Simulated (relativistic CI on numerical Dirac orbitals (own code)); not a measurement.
## One change at a time: No LXXI

Base calculation: Dirac-Coulomb-Breit CI, KLI orbitals optimised for each configuration, model QED, unscaled Slater integrals.

Configuration list (outside the closed core [Ar] 3d10): 4s²4p², 4s²4p4d, 4s4p³, 4s²4d², 4p⁴, 4s²4p4f, 4s4p²4d, 4s²4f², 4s4p²4f, 4p²4d², 4s²4d4f, 4s4p4d², 4p³4d, 4p²4f², 4s4p4d4f, 4p³4f, 4s4p4f², 4s²4d5s, 4s²4p5s, 4p²4d4f, 4s²4f5s, 4s²4p5p, 4s4p4d5s, 4p³5s, 4s²4p5d, 4s4p²5s, 4s4p4f5s, 4s²4p5f, 4p²4d5s, 4s²4p5g, 4s4p²5p, 4s²5s², 4p²4f5s, 4s4p²5d, 4s²4p6s, 4s4p²5f. Levels of other configurations are missing.

The lowest level and the first level of each name with at least 55 % of one term (blank where a level has no safe partner in the second run):

```csv
Level,Base (eV),Shift (eV)
4s²4p² ³P0,0.00,0.00
4s²4p² ³P1,546.40,+5.35
4s²4p² ¹D2,552.91,+5.53
4s²4p4d ³F°2,802.11,+6.59
4s²4p² ³P2,1104.50,+10.61
4s²4p² ¹S0,1119.29,+10.48
4s²4p4f ³G3,1197.64,+9.45
4s4p³ ³D°3,1278.48,+6.96
4s4p³ ³P°0,1287.03,+6.57
4s4p³ ¹D°2,1302.03,+7.06
4s²4p4d ³P°0,1378.75,+11.43
4s²4p4d ³F°4,1465.05,+13.77
4p⁴ ³P2,1479.99,+2.97
4s²4p4d ³D°3,1492.90,+13.64
4s²4p4d ¹P°1,1498.46,+13.38
4s4p²4d ⁵D0,1514.63,+7.04
4s4p²4d ³P0,1581.69,+7.75
4s4p²4d ³G5,1635.72,+10.04
4s²4d² ³F2,1646.92,+12.42
```

At this charge energies of transitions that change n are usually good to better than 1 %, and those within a shell (Δn = 0) to a few per cent.

Q: One thing was changed in a second run, which moved the levels as shown. Which?
A. QED terms removed
B. Breit term removed
C. configuration mixing switched off
D. P86 correlation estimate
E. one mean potential for all configurations

A: B. Breit term removed. The Breit term mainly narrows fine-structure intervals, so removing it widens them.

LS names give the leading component of a level, which can be under half, so a name can repeat, a term be missing and a line seem to break the LS rules.

Timing: of two timed runs behind this, the shorter needed 1.7 s of wall time and the longer 2.6 s, on one thread (processor not recorded).
